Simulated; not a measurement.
Consider the redistribution: `CB(N)P` + `[NH2][Al]([F])[F]` → `CB(N)F` + `[NH2][Al]([F])[PH2]`.

Computed with an electronic-structure code on PBE0-D4/def2-TZVP structures; ΔE is electronic, products minus reactants. CCSD(T)/CBS is the MP2 limit (def2-TZVPP, def2-QZVPP) plus CCSD(T) − MP2 in def2-TZVPP, frozen cores. One conformer a species, not always the lowest.

```json
{"species": "`CB(N)P`", "CCSD(T)/CBS(def2) energy (Eh)": "-462.75677"}
{"species": "`[NH2][Al]([F])[F]`", "CCSD(T)/CBS(def2) energy (Eh)": "-497.71159"}
{"species": "`CB(N)F`", "CCSD(T)/CBS(def2) energy (Eh)": "-220.47660"}
{"species": "`[NH2][Al]([F])[PH2]`", "CCSD(T)/CBS(def2) energy (Eh)": "-739.98837"}
```

(1) Work out ΔE.

Largest T1 diagnostic among the species: 0.013.

Results:

(1) ΔE = (-220.47660) + (-739.98837) − (-462.75677) − (-497.71159) = 0.00339 Eh = +0.09 eV.

At CCSD(T), def2-SVP lies −0.10 eV from the extrapolated value and def2-TZVPP −0.03 eV. Leaving LDA and LC-ωPBE aside and taking each functional with its dispersion term where it has one, the values, not all of them listed here, spread over 0.08 eV, from HSE06-D4 to BLYP-D4. LDA lies −0.04 eV from PBE without D4.

Wall times of runs on species here (6 to 11 atoms): BLYP-D4/def2-TZVPP single point (4 runs), 0.9 to 3 s each; PBE0-D4/def2-TZVP vibrational analysis (4 runs), 30 s to 2.8 min each. They ran on 2 to 4 threads of various AMD EPYC, Arm Neoverse and Intel Xeon processors. The hosts were shared, and the program was a development build.
